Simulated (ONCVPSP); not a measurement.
## Scattering properties, ONCV potential for iron

Fe, optimised norm-conserving Vanderbilt (ONCV), made with ONCVPSP 4.0.1 (LDA (Perdew-Zunger), scalar-relativistic). Core [Ne], reference 3s2 3p6 3d6 4s1.75 4p0.25. Waves: 3s+4s: rc 1.55 bohr, ncon 5, nbas 8, qcut 8.5 1/bohr, 2 projectors; 3p+4p: rc 1.45 bohr, ncon 4, nbas 8, qcut 10.3 1/bohr, 2 projectors; 3d: rc 1.45 bohr, ncon 3, nbas 7, qcut 13 1/bohr, local. Local part: the d channel. Core correction: Teter function, fcfact 3, rcfact 1.5.

The phase is arctan(r·R′/R) of the radial function R(r), unwrapped; energies in Ha, scanned from -5 to 5 Ha. A pole is an energy at which the radial function vanishes at the test radius. The pseudo phase is shifted by a multiple of π to meet the all-electron one at the reference energy, and phase errors are pseudo minus all-electron; the curves can meet again beyond the range given. Levels narrower than the energy grid can be missing from the lists of poles.

```tsv
channel	radius (bohr)	reference energy (Ha)	poles, all-electron	poles, pseudo	unbroken range about the reference energy with phases within 0.05 rad	phase error 1 Ha above the reference energy (rad)
s	1.57	-0.21	-3.22	-3.22	the whole range	+0.009
p	1.47	-0.06	-1.75	-1.75	the whole range	-0.001
d	1.47	-0.30	0.40	0.44	below 1.1	+0.028
```

Note: ghosts flagged at negative energy: s at -268.3 eV; no localised positive-energy state flagged. A true bound ghost makes a file unfit for plane-wave use.

Phases in the p channel:

| E (Ha) | all-electron | pseudo |
| --- | --- | --- |
| -4.96 | 1.221 | 1.220 |
| -4.72 | 1.199 | 1.199 |
| -4.48 | 1.173 | 1.172 |
| -4.24 | 1.139 | 1.139 |
| -4.00 | 1.095 | 1.095 |
| -3.76 | 1.035 | 1.035 |
| -3.52 | 0.945 | 0.945 |
| -3.28 | 0.797 | 0.797 |
| -3.04 | 0.519 | 0.519 |
| -2.80 | -0.035 | -0.036 |
| -2.56 | -0.749 | -0.749 |
| -2.32 | -1.186 | -1.186 |
| -2.08 | -1.407 | -1.407 |
| -1.84 | -1.534 | -1.534 |
| -1.60 | -1.619 | -1.619 |
| -1.36 | -1.683 | -1.683 |
| -1.12 | -1.736 | -1.736 |
| -0.88 | -1.783 | -1.783 |
| -0.64 | -1.829 | -1.829 |
| -0.40 | -1.875 | -1.875 |
| -0.16 | -1.925 | -1.925 |
| 0.08 | -1.981 | -1.981 |
| 0.32 | -2.046 | -2.046 |
| 0.56 | -2.125 | -2.125 |
| 0.80 | -2.225 | -2.225 |
| 1.04 | -2.353 | -2.355 |
| 1.28 | -2.523 | -2.526 |
| 1.52 | -2.747 | -2.752 |
| 1.76 | -3.022 | -3.032 |
| 2.00 | -3.323 | -3.337 |
| 2.24 | -3.602 | -3.618 |
| 2.48 | -3.828 | -3.845 |
| 2.72 | -4.001 | -4.018 |
| 2.96 | -4.130 | -4.146 |
| 3.20 | -4.228 | -4.244 |
| 3.44 | -4.303 | -4.319 |
| 3.68 | -4.363 | -4.379 |
| 3.92 | -4.412 | -4.428 |
| 4.16 | -4.452 | -4.468 |
| 4.40 | -4.486 | -4.503 |
| 4.64 | -4.515 | -4.532 |
| 4.88 | -4.540 | -4.558 |

Time and hardware: the ONCVPSP run behind this needed 2.9 s of wall time on one thread (processor not recorded).
